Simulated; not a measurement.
The hassium anion Hs- inside a hard spherical wall (all orbitals vanish at R), configuration held at [Rn] 5f14 6d7 7s2 and not refilled when levels cross. Method: scalar-relativistic Kohn-Sham, PBE, spin-polarised, spherical densities, finite nucleus; open shells are filled with parallel spins first (spin-orbit coupling, left out, can overturn this in heavy ions); Fermi nuclear charge, rms radius 5.97 fm (estimated from 0.836 A^(1/3) + 0.57 fm); computed with a radial shooting solver on a logarithmic mesh with Libxc functionals. Eigenvalues in eV for spin up, with the zero of energy where the potential of the charges vanishes at infinity; a dash marks a level that is unbound or too diffuse for the functional's potential to be trusted. A positive occupied level is held by the wall or, in an anion where self-interaction has pushed it up, behind a barrier. The pressure on the wall is -dE/dV.

R (bohr)	E (hartree)	kinetic (hartree)	e(6p)	e(5f)	e(7s)	e(6d)	e(7p, empty)	e(7d, empty)	pressure (GPa)
20	-42525.2402	54615.104	-40.820	-36.118	-2.334	0.550	-	-	0.00361
12	-42525.2371	54615.076	-39.949	-35.272	-1.626	1.351	3.438	5.311	0.0116
10	-42525.2345	54615.085	-39.715	-35.040	-1.454	1.557	3.951	6.873	0.0543
8	-42525.2232	54615.143	-39.145	-34.466	-1.033	2.056	4.976	9.827	0.430
7	-42525.2035	54615.250	-38.484	-33.792	-0.531	2.631	6.016	12.508	1.47
4	-42524.3581	54618.999	-28.630	-23.158	9.466	11.787	22.929	44.371	168
2.5	-42516.2522	54651.342	0.264	9.897	65.277	47.611	105.12	157.40	6450
2	-42499.2643	54716.876	36.607	46.199	153.41	96.985	219.46	295.64	35700

Cost: 8 timed runs behind this took 0.33 to 3.1 s of wall time each (median 0.37 s), on one thread (processor not recorded).
